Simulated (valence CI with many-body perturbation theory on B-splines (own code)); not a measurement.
## No70+: electric-dipole lines

Computed by configuration interaction combined with many-body perturbation theory (CI+MBPT): four valence electrons over a frozen Dirac-Fock core [Ar] 3d10, a basis of 11 s, 11 p, 10 d, 8 f, 5 g, 2 h functions for each j, with the one-electron correlation potential Σ1, the two-electron term Σ2, the three-electron term Σ3, Breit, model QED; selected CI, second order for the rest, scaled by the run's own slope (own B-spline code, finite nucleus).

The last digits are not significant, and no measured levels were compared; by estimate large intervals hold to a few tenths of a per cent, small ones and those within an open d or f shell to about a per cent. Among the levels kept, up to 610 cm⁻¹ of a level comes from second order outside the variational space, and about a tenth of that is noise between levels of different J, which matters for small intervals.

Lines 201 to 250 of 586 in falling wavelength, among levels below 2067.7 eV, chosen from the strongest by gf and those to the six lowest levels. Wavelengths and rates use the calculated energies. Electric multipoles are in the length gauge, E1 and E2 with the static RPA response of the core. Weak lines are less certain than strong ones. Lines between different terms over intervals too small for the method are left out, as are lines whose strength nearly cancels. Where a level lies close to another of its J and parity, the split of strength between their lines is uncertain. The highest levels of a list are the least certain.

Levels are named by their leading jj configuration (3d3/2^4 stands for four electrons in 3d with j = 3/2), which in mixed levels can hold well under half, so a name can repeat and another be missing. Letters in brackets count levels of one name in rising energy.

```
λ vac (nm)                           Upper                           Lower   A (s⁻¹)  log gf  Branch %
     3.349  (4s 4p1/2 4d3/2 4d5/2) J=1 [c]  (4s 4p1/2 4p3/2 4d3/2) J=1 [d]  6.84e+11   -0.46       3.7
     3.346  (4s 4p1/2 4d3/2 4d5/2) J=4 [a]  (4s 4p1/2 4p3/2 4d3/2) J=3 [a]  2.84e+11   -0.37      29.5
     3.345          (4s 4p1/2 4d5/2^2) J=0  (4s 4p1/2 4p3/2 4d5/2) J=1 [b]  1.51e+12   -0.60      55.2
     3.342          (4s 4p1/2 4d5/2^2) J=5  (4s 4p1/2 4p3/2 4d5/2) J=4 [b]  9.57e+11    0.25      34.9
     3.339              (4s^2 4p3/2^2) J=0          (4s 4p1/2^2 4p3/2) J=1  2.20e+09   -3.43      52.5
     3.337      (4s 4p1/2 4d5/2^2) J=4 [a]  (4s 4p1/2 4p3/2 4d5/2) J=3 [a]  1.39e+12    0.32      37.3
     3.334  (4s 4p1/2 4d3/2 4d5/2) J=2 [b]  (4s 4p1/2 4p3/2 4d3/2) J=2 [b]  6.78e+11   -0.25      32.4
     3.334          (4s^2 4d3/2 4d5/2) J=2          (4s^2 4p3/2 4d3/2) J=1  1.42e+11   -0.93       1.1
     3.333  (4s 4p1/2 4d3/2 4d5/2) J=2 [c]  (4s 4p1/2 4p3/2 4d3/2) J=2 [c]  2.98e+11   -0.61       2.9
     3.333      (4s 4p1/2 4d5/2^2) J=1 [b]  (4s 4p1/2 4p3/2 4d5/2) J=2 [c]  1.40e+12   -0.16      45.8
     3.331          (4s^2 4p1/2 4d5/2) J=2          (4s^2 4p1/2 4p3/2) J=2  1.81e+11   -0.82      11.9
     3.328  (4s 4p1/2 4d3/2 4d5/2) J=3 [a]  (4s 4p1/2 4p3/2 4d3/2) J=2 [a]  3.69e+11   -0.37      20.0
     3.327  (4s 4p1/2 4d3/2 4d5/2) J=4 [b]      (4s 4p1/2 4p3/2 4d3/2) J=4  1.86e+11   -0.56       9.7
     3.323  (4s 4p1/2 4p3/2 4d5/2) J=1 [c]      (4s 4p1/2 4p3/2^2) J=1 [b]  2.42e+11   -0.92       4.6
     3.323  (4s 4p1/2 4p3/2 4d5/2) J=2 [a]      (4s 4p1/2 4p3/2^2) J=2 [a]  8.80e+11   -0.14      35.3
     3.320      (4s 4p1/2 4d5/2^2) J=1 [b]      (4s 4p1/2 4p3/2 4d5/2) J=0  2.80e+11   -0.86       9.2
     3.319       (4p1/2^2 4p3/2 4d5/2) J=1           (4p1/2^2 4p3/2^2) J=0  1.02e+12   -0.30      13.2
     3.319  (4s 4p1/2 4p3/2 4d5/2) J=3 [b]          (4s 4p1/2 4p3/2^2) J=3  8.42e+11   -0.01      27.5
     3.318      (4s 4p1/2 4p3/2 4d5/2) J=0      (4s 4p1/2 4p3/2^2) J=1 [b]  1.28e+12   -0.67      36.9
     3.315      (4s 4p1/2 4d5/2^2) J=1 [b]  (4s 4p1/2 4p3/2 4d5/2) J=1 [c]  5.79e+11   -0.54      19.0
     3.314  (4s 4p1/2 4d3/2 4d5/2) J=2 [c]  (4s 4p1/2 4p3/2 4d3/2) J=1 [b]  1.56e+11   -0.89       1.5
     3.313      (4s 4p1/2 4d5/2^2) J=2 [b]  (4s 4p1/2 4p3/2 4d5/2) J=1 [b]  4.47e+11   -0.43      14.3
     3.313          (4s^2 4p1/2 4d5/2) J=3          (4s^2 4p1/2 4p3/2) J=2  1.21e+12    0.14     100.0
     3.312          (4s^2 4p1/2 4f5/2) J=2          (4s^2 4p1/2 4d3/2) J=1  6.90e+11   -0.25      73.2
     3.311  (4s 4p1/2 4d3/2 4d5/2) J=1 [b]  (4s 4p1/2 4p3/2 4d3/2) J=2 [b]  3.46e+11   -0.77      15.2
     3.305  (4s 4p1/2 4p3/2 4d5/2) J=2 [c]      (4s 4p1/2 4p3/2^2) J=1 [b]  2.21e+11   -0.74       2.5
     3.305  (4s 4p1/2 4p3/2 4f5/2) J=2 [c]  (4s 4p1/2 4p3/2 4d3/2) J=1 [d]  9.79e+11   -0.10       9.9
     3.304          (4s^2 4d3/2 4d5/2) J=2          (4s^2 4p3/2 4d3/2) J=2  7.22e+11   -0.23       5.6
     3.301      (4s 4p1/2 4d5/2^2) J=4 [b]  (4s 4p1/2 4p3/2 4d5/2) J=4 [c]  5.69e+11   -0.08      17.0
     3.298  (4s 4p1/2 4d3/2 4d5/2) J=2 [a]  (4s 4p1/2 4p3/2 4d3/2) J=2 [a]  6.24e+11   -0.29      35.0
     3.295      (4s 4p1/2 4d5/2^2) J=3 [a]  (4s 4p1/2 4p3/2 4d5/2) J=2 [b]  3.38e+11   -0.41       9.0
     3.293          (4s 4p1/2^2 4d5/2) J=3          (4s 4p1/2^2 4p3/2) J=2  1.15e+12    0.12      93.1
     3.291  (4s 4p1/2 4p3/2 4f5/2) J=1 [c]  (4s 4p1/2 4p3/2 4d3/2) J=0 [b]  7.19e+11   -0.46       7.4
     3.289  (4s 4p1/2 4d3/2 4d5/2) J=2 [a]  (4s 4p1/2 4p3/2 4d3/2) J=1 [a]  4.19e+11   -0.47      23.5
     3.289  (4s 4p1/2 4p3/2 4d5/2) J=1 [c]      (4s 4p1/2 4p3/2^2) J=1 [a]  1.23e+12   -0.22      23.4
     3.287          (4s^2 4d3/2 4f5/2) J=2              (4s^2 4d3/2^2) J=2  3.91e+11   -0.50       2.7
     3.283  (4s 4p1/2 4p3/2 4d5/2) J=4 [b]          (4s 4p1/2 4p3/2^2) J=3  7.86e+11    0.06      35.7
     3.283              (4s^2 4d5/2^2) J=0          (4s^2 4p3/2 4d5/2) J=1  2.99e+12   -0.32      98.2
     3.281  (4s 4p1/2 4p3/2 4d5/2) J=2 [c]      (4s 4p1/2 4p3/2^2) J=2 [b]  2.64e+11   -0.67       3.0
     3.279      (4s 4p1/2 4d5/2^2) J=2 [a]  (4s 4p1/2 4p3/2 4d5/2) J=3 [a]  2.45e+11   -0.70       4.0
     3.279      (4s 4p1/2 4d5/2^2) J=3 [a]  (4s 4p1/2 4p3/2 4d5/2) J=4 [b]  1.46e+11   -0.78       3.9
     3.277          (4s^2 4d3/2 4d5/2) J=1          (4s^2 4p3/2 4d3/2) J=1  7.92e+11   -0.42       4.5
     3.276          (4s^2 4d3/2 4d5/2) J=1          (4s^2 4p3/2 4d3/2) J=0  5.82e+11   -0.55       3.3
     3.275          (4s^2 4p3/2 4d5/2) J=1              (4s^2 4p3/2^2) J=0  1.48e+12   -0.15      84.2
     3.275  (4s 4p1/2 4d3/2 4d5/2) J=3 [d]  (4s 4p1/2 4p3/2 4d3/2) J=2 [c]  2.79e+11   -0.50       1.8
     3.274          (4s^2 4p1/2 4d5/2) J=2          (4s^2 4p1/2 4p3/2) J=1  1.34e+12    0.03      88.1
     3.273  (4s 4p1/2 4d3/2 4d5/2) J=2 [d]  (4s 4p1/2 4p3/2 4d3/2) J=1 [c]  4.50e+11   -0.44       3.7
     3.272              (4s^2 4p3/2^2) J=2          (4s 4p1/2^2 4p3/2) J=2  3.91e+09   -2.50      55.2
     3.271  (4s 4p1/2 4p3/2 4d5/2) J=2 [c]      (4s 4p1/2 4p3/2^2) J=1 [a]  8.34e+11   -0.17       9.4
     3.267  (4s 4p1/2 4p3/2 4d5/2) J=2 [b]          (4s 4p1/2 4p3/2^2) J=3  2.77e+11   -0.65       5.8
```

(1) How does gf follow from A for the line at 3.314 nm?

Results:

(1) gf = 1.4992 × (2J+1)_upper × A / σ², with σ = 3017274 cm⁻¹ and 2J+1 = 5: gf = 0.129.

Timing: the run behind this needed 2.7 min of wall time on one thread of Arm Neoverse V1. The host was shared with other jobs, which can slow a run.
